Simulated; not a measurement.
A set of 12 reactions (substitution), with CCSD(T)/CBS values in kJ/mol:

```json
{"reaction": "`C[Te]C(C)=N` + `NB(N)O` → `COB(N)N` + `C[Te]C=N`", "ΔE": "83.2"}
{"reaction": "`C[CH](C)[Sn][Cl]` + `[NH2][Al]([OH])[SiH3]` → `C[O][Al]([NH2])[SiH3]` + `C[CH2][Sn][Cl]`", "ΔE": "62.4"}
{"reaction": "`FCC(F)(F)F` + HI → `FC(F)(F)CI` + H–F", "ΔE": "-52.4"}
{"reaction": "`[CH3][Sn]([Cl])([Cl])[Cl]` + `SSS` → `CSSS` + `[Cl][SnH]([Cl])[Cl]`", "ΔE": "45.8"}
{"reaction": "`N[SiH2]CCF` + `OCF` → `FCOCF` + `C[SiH2]N`", "ΔE": "8.2"}
{"reaction": "`[CH3][AlH][OH]` + `[NH2][Cd][OH]` → `C[O][Cd][NH2]` + `[OH][AlH2]`", "ΔE": "115.1"}
{"reaction": "`N[SiH2]CCF` + `N[SiH2][SiH3]` → `FCN[SiH2][SiH3]` + `C[SiH2]N`", "ΔE": "-1.5"}
{"reaction": "`C[O][In]([Cl])[Cl]` + `S[SiH2][GeH3]` → `CS[SiH2][GeH3]` + `[OH][In]([Cl])[Cl]`", "ΔE": "-50.6"}
{"reaction": "`CC[O][GeH3]` + `OCF` → `COCF` + `C[O][GeH3]`", "ΔE": "57.2"}
{"reaction": "`CC[SiH2]O[SiH3]` + `N[SiH](S)Cl` → `CN[SiH](S)Cl` + `C[SiH2]O[SiH3]`", "ΔE": "25.8"}
{"reaction": "`N#Cc1ccc[nH]1` + `OC(O)O` → `N#COC(O)O` + `c1cc[nH]c1`", "ΔE": "92.2"}
{"reaction": "`C[S][Sn][S]C` + `CNP` → `CN(C)P` + `C[S][Sn][SH]`", "ΔE": "-16.2"}
```

Computed with an electronic-structure code on PBE0-D4/def2-TZVP structures; ΔE is electronic, products minus reactants. CBS: MP2 limit from def2 TZ/QZ plus the TZ coupled-cluster correction, frozen cores. This one scheme is used for every species. DFT in def2-TZVPP. B3LYP here is the variant with VWN-RPA as its local correlation; programs differ in this. def2 core potentials past Kr. For Cd, Ge, I, In, Sn, Te outer-core shells are correlated without core-valence functions, which leaves a few kJ/mol of doubt a bond. Scalar relativity is left out up to krypton. Each species was taken in one conformer, which may not be the lowest.

Task: Give the mean, mean absolute and largest difference (level minus CCSD(T)/CBS, kJ/mol) for: PBE-D4, r2SCAN-D4, B3LYP-D4, B2PLYP, r2SCAN, PBE0, HF/def2-TZVPP, MP2/def2-TZVPP, SCS-MP2/def2-TZVPP, CCSD/def2-TZVPP, CCSD(T)/def2-TZVPP, MP2/def2-QZVPP, SCS-MP2/def2-QZVPP, HF/CBS(def2). (An estimate is asked.)

Result: The calculation gave: 
| level | mean | mean absolute | largest |
| --- | --- | --- | --- |
| PBE-D4 | -2.8 | 5.6 | 13.5 |
| r2SCAN-D4 | -2.1 | 5.5 | 18.7 |
| B3LYP-D4 | -3.4 | 7.3 | 17.9 |
| B2PLYP | -2.3 | 5.9 | 17.3 |
| r2SCAN | -2.1 | 5.9 | 20.0 |
| PBE0 | -2.0 | 5.4 | 18.9 |
| HF/def2-TZVPP | -4.8 | 13.9 | 40.7 |
| MP2/def2-TZVPP | 0.6 | 2.7 | 5.4 |
| SCS-MP2/def2-TZVPP | -1.3 | 3.0 | -7.2 |
| CCSD/def2-TZVPP | -1.2 | 4.6 | 14.5 |
| CCSD(T)/def2-TZVPP | -1.3 | 3.7 | 9.9 |
| MP2/def2-QZVPP | 1.4 | 4.2 | -10.5 |
| SCS-MP2/def2-QZVPP | -0.5 | 1.2 | 3.9 |
| HF/CBS(def2) | -4.8 | 13.9 | 40.0 |

The largest T1 diagnostic in the set is 0.016, for `C[O][Cd][NH2]` (customary mark 0.02).

CCSD(T)/CBS is a level of theory with its own doubt, and the functionals carry their triple-zeta basis error, so these figures describe this set and don't rank the functionals.

Wall-clock times of runs on species here (2 to 15 atoms): PBE-D4/def2-TZVPP single point (45 runs), 0.2 to 15 s each on 2 to 8 threads, plus one NVIDIA H100 GPU for 2 of the runs; B3LYP-D4/def2-TZVPP single point (45 runs), 0.25 to 29 s each on 2 to 8 threads, plus one NVIDIA H100 GPU for 2 of the runs; r2SCAN-D4/def2-TZVPP single point (45 runs), 0.5 to 23 s each on 2 to 8 threads, plus one NVIDIA H100 GPU for 2 of the runs; CCSD(T)/def2-QZVPP single point (7 runs), 0.75 to 30 s each on 2 threads, plus one NVIDIA H100 GPU for 4 of the runs; PBE0-D4/def2-TZVP relaxation (45 runs), 0.76 s to 2.5 min each on 2 to 8 threads, plus one NVIDIA H100 GPU for 3 of the runs; PBE0-D4/def2-TZVP vibrational analysis (36 runs), 1.2 s to 6.1 min each on 2 to 8 threads, plus one NVIDIA H100 GPU for one of the runs. They ran on various AMD EPYC, Arm Neoverse and Intel Xeon processors (where recorded). Some hosts and some GPUs were shared with other jobs. The program was a development build.
